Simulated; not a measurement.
Ni4+, 24 electrons, occupied as [Ar] 3d6 (the NIST ground configuration). Method: scalar-relativistic Kohn-Sham, PBEsol, spin-polarised, spherical densities, finite nucleus; open shells are filled with parallel spins first; Fermi nuclear charge, rms radius 3.7757 fm; computed with a radial shooting solver on a logarithmic mesh with Libxc functionals.

Local quantities along the radius. ELF = 1/(1 + alpha^2) is the electron localisation function; alpha = (tau - tau_W)/tau_unif compares the Pauli kinetic energy density with that of the uniform gas (summed over spins). tau is taken from the large components.

```
   r/bohr * ELF (the largest magnitude, 1, reaches the edge; | marks zero)
 0.002031 |                                                      *
 0.002645 |                                                      *
 0.003417 |                                                      *
 0.004413 |                                                      *
 0.005747 |                                                      *
 0.007423 |                                                      *
 0.009666 |                                                      *
  0.01249 |                                                      *
  0.01626 |                                                      *
    0.021 |                                                      *
  0.02713 |                                                     *
  0.03533 |                                                    *
  0.04563 |                                              *
  0.05942 |                              *
  0.07676 |                *
  0.09915 |                 *
   0.1291 |                                *
   0.1668 |                                          *
   0.2172 |                                           *
   0.2805 |                            *
   0.3624 |          *
   0.4718 |                     *
   0.6095 |                                        *
   0.7936 |                                          *
    1.025 |                                    *
    1.335 |                  *
    1.724 |    *
    2.228 |*
      2.9 *
    3.747 *
```

On this mesh the ELF has minima near r = 0.087, 0.36 bohr, which separate the shells, and maxima near 0.19 (0.82), 0.69 (0.79).

Self-consistent cycle (total energy in hartree, residual of the potential): 1: -1508.612265, 9e+00; 2: -1513.054638, 5e+00; 3: -1514.895996, 4e-01; 4: -1514.928630, 4e-01; 5: -1514.948650, 4e-03; 6: -1514.948698, 2e-03; 7: -1514.948701, 4e-04; 8: -1514.948701, 3e-05; 9: -1514.948701, 1e-05; 10: -1514.948701, 6e-06; 11: -1514.948701, 2e-06; 12: -1514.948701, 9e-08; 13: -1514.948701, 4e-08; 14: -1514.948701, 1e-09.

Time and hardware: the calculation behind this took 0.14 s of wall time on one thread of Arm Neoverse V2. The host was shared, so the time is rough.
